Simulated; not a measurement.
Program: an electronic-structure code.

The input (input.yaml):

```yaml
crystal:
  lattice:
    - [11.18, 0.0, 0.0]
    - [0.0, 11.18, 0.0]
    - [0.0, 0.0, 11.18]
  atoms:
    - { symbol: Rb, position: [-0.00014706, -0.07334016, -0.06418317] }
    - { symbol: Rb, position: [0.49991914, 0.00332028, 0.01192227] }
    - { symbol: Rb, position: [-0.00013807, 0.55885019, -0.0652294] }
    - { symbol: Rb, position: [-0.00014851, -0.07233213, 0.5643491] }
    - { symbol: Rb, position: [0.21174698, 0.24276959, 0.25020866] }
    - { symbol: Rb, position: [0.49989919, 0.48213887, 0.01085236] }
    - { symbol: Rb, position: [0.49991853, 0.00324329, 0.4886992] }
    - { symbol: Rb, position: [0.78805409, 0.24277227, 0.2502086] }
    - { symbol: Rb, position: [-0.00014016, 0.5579377, 0.56566448] }
    - { symbol: Rb, position: [0.24434064, 0.74211945, 0.25030983] }
    - { symbol: Rb, position: [0.24514859, 0.2421574, 0.75023689] }
    - { symbol: Rb, position: [0.49989864, 0.48218443, 0.48973524] }
    - { symbol: Rb, position: [0.75546668, 0.7420973, 0.25030921] }
    - { symbol: Rb, position: [0.7546839, 0.24219824, 0.75023669] }
    - { symbol: Rb, position: [0.25553168, 0.74315357, 0.75065491] }
    - { symbol: Rb, position: [0.74445363, 0.74316225, 0.75065208] }
    - { symbol: "N", position: [-5.278e-05, 0.74366457, 0.75000594] }
basis:
  ecutwfc: 420.0
kpoints:
  mp_grid: { grid: [2, 2, 2] }
hamiltonian:
  xc: pbe
scf:
  occupations: { method: fermi_dirac, width: 0.1 }
  lower_state_search: "off"
  max_iter: 2
neb:
  images: 5
  f_tol: 0.05
  initial_path: linear
  max_iterations: 8
  final_atoms:
    - { symbol: Rb, position: [-0.00027133, 0.00566868, -0.00609727] }
    - { symbol: Rb, position: [0.49972656, -0.0046162, -0.0063852] }
    - { symbol: Rb, position: [-0.00026332, 0.49468328, -0.0061242] }
    - { symbol: Rb, position: [-0.00029298, -0.0052394, 0.49226127] }
    - { symbol: Rb, position: [0.26129406, 0.25030583, 0.25462299] }
    - { symbol: Rb, position: [0.49971388, 0.50536976, -0.00613833] }
    - { symbol: Rb, position: [0.49972522, -0.03894739, 0.49208742] }
    - { symbol: Rb, position: [0.73816084, 0.25031842, 0.25461445] }
    - { symbol: Rb, position: [-0.00027639, 0.50607079, 0.4921325] }
    - { symbol: Rb, position: [0.18349931, 0.75051139, 0.17677049] }
    - { symbol: Rb, position: [0.26127496, 0.25049316, 0.73061719] }
    - { symbol: Rb, position: [0.4997159, 0.53970877, 0.49186295] }
    - { symbol: Rb, position: [0.81603217, 0.75052611, 0.17683769] }
    - { symbol: Rb, position: [0.73816322, 0.25049354, 0.73060253] }
    - { symbol: Rb, position: [0.18481871, 0.75034886, 0.80874806] }
    - { symbol: Rb, position: [0.81443428, 0.75035242, 0.80875323] }
    - { symbol: "N", position: [-0.00022214, 0.7502625, 0.99350218] }
  order_check: true
```

Command:

```bash
$ dft run input.yaml --threads 4 --pin off --max-ram 10240MiB --backend cpu --events-out ev --progress --plain --runs-dir out
```

Q: What happens when this is run?

A: No converged result was reached.

```
[...]
Error: did not converge after 2 iterations: dr2 = 9.10e-1 (threshold 1.00e-7), under the density mixer `msr1`, which `scf.mixing.algorithm: auto` chose by the deck's other keys (type `scf.mixing.algorithm: msr1` to keep it); raise `scf.max_iter`, which need not help a stalled SCF, or adjust the mixing (`scf.mixing`) or, under a smearing, its width (`scf.occupations.width`, in either direction: another width is another result); this run sums exchange and correlation on more points than the dense …
```

Run time: the run behind this (17 atoms in its input, 2 SCF iterations) lasted 4.7 s of wall time on 4 threads of Intel Xeon Platinum 8488C (Sapphire Rapids), with a peak memory of 2.9 GiB. The host was shared with other jobs. The program was a development build.
